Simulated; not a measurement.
Consider the cleavage of the Si–In bond: `[SiH3][InH2]` + `N=C1C[SiH2]1` → `[SiH3]/N=C1\C[SiH2]1` + `[InH3]`.

Program: an electronic-structure code. Geometries: PBE0-D4/def2-TZVP. ΔE: electronic, gas phase. CCSD(T)/CBS is the MP2 limit (def2-TZVPP, def2-QZVPP) plus CCSD(T) − MP2 in def2-TZVPP, frozen cores. DFT in def2-TZVPP. B3LYP here is the variant with VWN-RPA as its local correlation; programs differ in this. Elements past krypton have def2 core potentials. For In outer-core shells are correlated without core-valence functions, which leaves a few kJ/mol of doubt a bond. One conformer a species, not always the lowest.

```csv
level,ΔE (kJ/mol),difference from CCSD(T)/CBS
PBE-D4,6.8,7.9
r2SCAN-D4,-3.0,-1.9
PBE0-D4,4.5,5.6
B3LYP-D4,-7.1,-6.0
ωB97X-V,-4.5,-3.4
ωB97M-V,-5.9,-4.8
B2PLYP,-5.1,-4.0
PBE,10.9,12.0
r2SCAN,-1.6,-0.5
PBE0,8.1,9.2
B3LYP,-0.7,0.4
HF/def2-TZVPP,-13.2,-12.1
MP2/def2-TZVPP,-8.7,-7.6
SCS-MP2/def2-TZVPP,-9.8,-8.7
CCSD/def2-TZVPP,-2.3,-1.2
CCSD(T)/def2-TZVPP,-2.9,-1.8
HF/def2-QZVPP,-14.3,-13.2
MP2/def2-QZVPP,-8.0,-6.9
SCS-MP2/def2-QZVPP,-9.3,-8.2
HF/CBS(def2),-14.5,-13.4
MP2/CBS(def2),-6.8,-5.7
CCSD/CBS(def2),-0.5,0.6
CCSD(T)/CBS,-1.1,0
```

Largest T1 diagnostic among the species: 0.014.

The D4 term adds −6.4 kJ/mol with B3LYP and −3.6 kJ/mol with PBE0; it sums over pairs of atoms, weighted by their polarisabilities, and B3LYP, whose exchange is more repulsive, gets the larger term. In def2-TZVPP, CCSD(T) changes the Hartree–Fock value by +10.3 kJ/mol (the triples alone add −0.6 kJ/mol) and MP2 changes it by +4.6 kJ/mol.

CCSD(T)/CBS has its own doubt, a few kJ/mol and more with outer-core shells, so smaller differences from it don't rank the levels.

Wall-clock times of runs on species here (4 to 12 atoms): PBE-D4/def2-TZVPP single point (4 runs), 1.2 to 2.9 s each on 2 to 4 threads; B97M-V/def2-TZVPP single point (3 runs), 3.6 to 11 s each on 2 threads; PBE0-D4/def2-TZVP relaxation (4 runs), 6.5 to 27 s each on 2 to 4 threads; CCSD(T)/def2-TZVPP single point (4 runs), 3.8 to 83 s each on 2 to 4 threads. They ran on Arm Neoverse V1 or Intel Xeon Platinum 8375C (where recorded). Some hosts were shared with other jobs. The program was a development build.
